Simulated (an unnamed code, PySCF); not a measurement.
Positional isomers: benzene trifluoromethyl+silyl. All species are isolated molecules in the gas phase. Strings in code marks are SMILES.

Quantity: electronic energy of isomers of C7H7F3Si relative to `FC(F)(F)c1ccccc1[SiH3]`, in kJ/mol. The restricted reference of `FC(F)(F)c1ccc([SiH3])cc1`, `FC(F)(F)c1cccc([SiH3])c1` and `FC(F)(F)c1ccccc1[SiH3]` is unstable towards unrestricted orbitals.

Level 1: frozen-core MP2/cc-pVDZ // B3LYP-D3(BJ)/def2-SVP (unnamed code)
Level 2: B3LYP/6-31G* // B3LYP-D3(BJ)/def2-SVP (PySCF)
Level 3: HF/STO-3G // B3LYP-D3(BJ)/def2-SVP (PySCF)
Level 4: HF/cc-pVDZ // B3LYP-D3(BJ)/def2-SVP (unnamed code)

```
species                     level 2  level 3  level 4
--------------------------  -------  -------  -------
`FC(F)(F)c1cccc([SiH3])c1`    -1.45    -3.76    -6.84
`FC(F)(F)c1ccc([SiH3])cc1`    -1.24    -3.63    -6.14
```

Problem. What does level 1 give for each?

Solution. 
- `FC(F)(F)c1cccc([SiH3])c1`: 0.66
- `FC(F)(F)c1ccc([SiH3])cc1`: 0.63
